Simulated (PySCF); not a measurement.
PySCF 2.14.0 with density-fitted response routines calculation with geometry from GFN2-xTB and GIAO PBE0/pcSseg-1 shieldings; no solvent, no relativistic terms, equivalent nuclei averaged, one conformer.

δ = σ(ref) − σ, references computed at the same level: TMS for $^{1}$H (σref 31.72) and $^{13}$C (σref 186.93). Shifts are as computed. Against solution values, carbons near 30 ppm lie about +3 ppm off and those near 130 ppm about +5 ppm; carbons on Cl a further +6 ppm. Of 1211 compounds with measured shifts, 218 miss one by over three times the rms of a fit or turn the order of signals round; such compounds aren't used in these exercises. Carbons bonded to Cl come out too deshielded. OH and NH positions are gas-phase values without hydrogen bonding to other molecules.

**Question.** Order these molecules by the shift of their most deshielded carbon-bound hydrogen, lowest δ first.
A. F[C@@H]1C=C(C(F)(F)F)[C@@H]2C[C@H]12
B. FC(F)=C(F)C#CCCCl
C. CC(=O)O[Si@H]1C[C@@H](C#N)C1

**Answer.** C (2.59 ppm, hydrogen on an sp3 CH α to a nitrile), B (3.74 ppm, hydrogen on an sp3 CH2 bonded to Cl), A (6.20 ppm, hydrogen on an allylic sp3 CH bonded to F).

**Question.** Order these molecules by the shift of their most deshielded carbon, lowest δ first.
A. F[C@@H]1C=C(C(F)(F)F)[C@@H]2C[C@H]12
B. CC(=O)O[Si@H]1C[C@@H](C#N)C1
C. C[C@@H]1C[C@@H]2CC[C@H]1N2

**Answer.** C (64.0 ppm, sp3 CH bonded to N), A (153.3 ppm, fully substituted alkene carbon), B (177.7 ppm, carbonyl carbon).

**Question.** How many $^{13}$C and $^{1}$H signals does each give (equivalence by symmetry and fast rotation, but not about amide C–N or C=N bonds)? `F[C@@H]1C=C(C(F)(F)F)[C@@H]2C[C@H]12`, `FC(F)=C(F)C#CCCCl`, `C[C@@H]1C[C@@H]2CC[C@H]1N2`, `CC(=O)O[Si@H]1C[C@@H](C#N)C1`

**Answer.** F[C@@H]1C=C(C(F)(F)F)[C@@H]2C[C@H]12: 7 C, 6 H; FC(F)=C(F)C#CCCCl: 6 C, 2 H; C[C@@H]1C[C@@H]2CC[C@H]1N2: 7 C, 11 H; CC(=O)O[Si@H]1C[C@@H](C#N)C1: 5 C, 5 H.

Timing: 4 timed runs behind this (PBE0/pcSseg-1 NMR shielding; inputs of 14 to 21 atoms) needed 37 to 88 s of wall time each, on one thread of Arm Neoverse N1 or Arm Neoverse V1 (where recorded). Some hosts were shared with other jobs, which can slow a run.
